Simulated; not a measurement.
Bk IX, 89 electrons, occupied as [Hg] 5f6 6p3.

Method: scalar-relativistic Kohn-Sham, PBE, spin-polarised, spherical densities, finite nucleus; open shells are filled with parallel spins first (spin-orbit coupling, left out, can overturn this in heavy ions); Fermi nuclear charge, rms radius 5.82 fm (estimated from 0.836 A^(1/3) + 0.57 fm); computed with a radial shooting solver on a logarithmic mesh with Libxc functionals.

Energy parts (hartree):
part                       energy
total                 -32032.4524
kinetic                38525.6729
electron-nucleus      -81493.6593
Hartree                11451.5420
exchange-correlation    -516.0080

Orbitals (lengths in bohr, moments of r in powers of bohr; <r^-3> diverges for s and p1/2):
orbital  occ.  eigenvalue (hartree)   <1/r>      <r>  <r^-3>
1s up       1             -4857.369   135.3  0.01260       -
1s down     1             -4857.362   135.3  0.01260       -
2s up       1             -930.6562   31.93  0.05285       -
2s down     1             -930.6518   31.93  0.05284       -
2p up       3             -759.1697   25.86  0.04999   59690
2p down     3             -759.1635   25.86  0.04999   59690
3s up       1             -242.1608   11.71   0.1365       -
3s down     1             -242.1227   11.71   0.1365       -
3p up       3             -195.1312   10.02   0.1419   14780
3p down     3             -195.0908   10.02   0.1419   14790
3d up       5             -157.5073   9.236   0.1295    1561
3d down     5             -157.4748   9.237   0.1295    1562
4s up       1             -66.73015   5.130   0.2938       -
4s down     1             -66.70225   5.128   0.2939       -
4p up       3             -51.38980   4.449   0.3187    4001
4p down     3             -51.36532   4.449   0.3187    3999
4d up       5             -37.07272   4.017   0.3297   389.3
4d down     5             -37.04547   4.017   0.3296   389.2
4f up       7             -22.32927   3.679   0.3213   88.99
4f down     7             -22.28955   3.680   0.3211   88.99
5s up       1             -18.45043   2.355   0.6009       -
5s down     1             -18.32857   2.363   0.5993       -
5p up       3             -13.57928   2.018   0.6778    1008
5p down     3             -13.42735   2.027   0.6752    1018
5d up       5              -8.73650   1.701   0.7805   82.76
5d down     5              -8.55177   1.714   0.7756   84.19
5f up       6              -4.21960   1.257    1.024   11.54
5f down     0              -3.99143   1.269    1.019   11.86
6s up       1              -5.96312   1.074    1.241       -
6s down     1              -5.70502   1.072    1.244       -
6p up       3              -4.59357  0.9031    1.446   221.8
6p down     0              -4.35346  0.8900    1.465   214.1

The highest occupied level is 5f up at -114.82 eV. The configuration is held as typed, so some empty levels lie below it. Spin moment in Bohr magnetons: 9. The spin density at the nucleus is -97.48 e/bohr^3 (1s -9.23, 2s -0.55, 3s -24.93, 4s 28.64, 5s -96.63, 6s 5.22). The electron density at the nucleus is 1.055e+07 e/bohr^3 (large components only). The density falls to 0.001 e/bohr^3 at r = 2.80 bohr. For comparison, the ionisation energy in NIST's Atomic Spectra Database is 130 eV (theoretical). In exact Kohn-Sham theory the highest level is minus the ionisation energy, but local and semilocal functionals leave it too shallow, through self-interaction and a potential that decays too fast; potentials with the right tail come closer.

Run time: the run behind this took 0.29 s of wall time on one thread (processor not recorded).
